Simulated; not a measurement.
Reaction (ligand exchange at the Si–C bond): `OC(F)[SiH2][SiH3]` + `BNC` → `BN(C)[SiH2][SiH3]` + `OCF`

Isolated molecules relaxed with PBE0-D4/def2-TZVP; ΔE leaves out vibrations. CCSD(T)/CBS is the MP2 limit (def2-TZVPP, def2-QZVPP) plus CCSD(T) − MP2 in def2-TZVPP, frozen cores. One conformer a species, not always the lowest.

`OC(F)[SiH2][SiH3]`:

```xyz
12

O    -1.410   -0.878    1.969
C    -0.364   -0.838    1.077
F    -0.438   -1.931    0.206
Si   -0.466    0.777    0.046
Si    1.079    0.660   -1.707
H    -1.275   -1.601    2.592
H     0.607   -0.944    1.581
H    -1.856    0.921   -0.457
H    -0.143    1.912    0.952
H     2.429    0.343   -1.168
H     1.147    1.970   -2.409
H     0.689   -0.391   -2.682
```

`BNC`:

```xyz
9

B     0.075    0.630    1.257
N     0.403   -0.242    0.235
C    -0.247   -0.356   -1.050
H    -0.839    1.389    1.102
H     0.716    0.599    2.269
H     1.171   -0.882    0.362
H    -1.059    0.369   -1.102
H     0.448   -0.153   -1.871
H    -0.667   -1.355   -1.201
```

`BN(C)[SiH2][SiH3]`:

Z-matrix (Å, degrees):
```
C
N 1 1.458
H 1 1.095 2 111.0
H 1 1.090 2 109.8 3 120.1
H 1 1.094 2 111.0 3 -119.9
Si 2 1.758 1 115.8 3 60.0
B 2 1.393 1 121.8 3 -120.0
Si 6 2.336 2 112.2 1 -180.0
H 6 1.492 2 108.4 1 -57.4
H 6 1.492 2 108.4 1 57.4
H 7 1.200 2 119.4 1 180.0
H 7 1.199 2 119.8 1 -0.0
H 8 1.486 6 111.3 2 61.3
H 8 1.486 6 111.3 2 -61.3
H 8 1.490 6 107.3 2 180.0
```

`OCF`:

Cartesian coordinates in Å:
```
O 0.067 -1.012 -0.376
C 0.191 0.284 0.049
F -0.259 0.426 1.347
H -0.864 -1.218 -0.500
H -0.389 0.990 -0.556
H 1.254 0.530 0.037
```

| species | SCS-MP2/def2-TZVPP energy (Eh) |
| --- | --- |
| `OC(F)[SiH2][SiH3]` | -795.11946 |
| `BNC` | -121.07424 |
| `BN(C)[SiH2][SiH3]` | -701.56302 |
| `OCF` | -214.65815 |

Problem. Work out ΔE.

Solution. ΔE = (-701.56302) + (-214.65815) − (-795.11946) − (-121.07424) = -0.02747 Eh = -0.75 eV. CCSD(T)/CBS gives -0.69 eV.

Largest T1 diagnostic among the species: 0.013.

From PBE to PBE0 (25 % exact exchange), in def2-TZVPP and without D4, ΔE moves by −0.08 eV. The D4 term adds −0.08 eV with B3LYP and −0.04 eV with PBE0; it sums over pairs of atoms, weighted by their polarisabilities, and B3LYP, whose exchange is more repulsive, gets the larger term.

B3LYP here is the variant with VWN-RPA as its local correlation; programs differ in this.

Wall-clock times of runs on species here (6 to 15 atoms): PBE0-D4/def2-TZVPP single point (4 runs), 0.85 to 4.6 s each; MP2/def2-QZVPP single point (4 runs), 4.3 to 40 s each; PBE0-D4/def2-TZVP relaxation (4 runs), 4.7 to 49 s each; PBE0-D4/def2-TZVP vibrational analysis (3 runs), 24 s to 4.5 min each; CCSD(T)/def2-TZVPP single point (4 runs), 7.5 s to 18 min each. They ran on 2 to 4 threads of Arm Neoverse V1 or Arm Neoverse V2 (where recorded). Some hosts were shared with other jobs. The program was a development build.
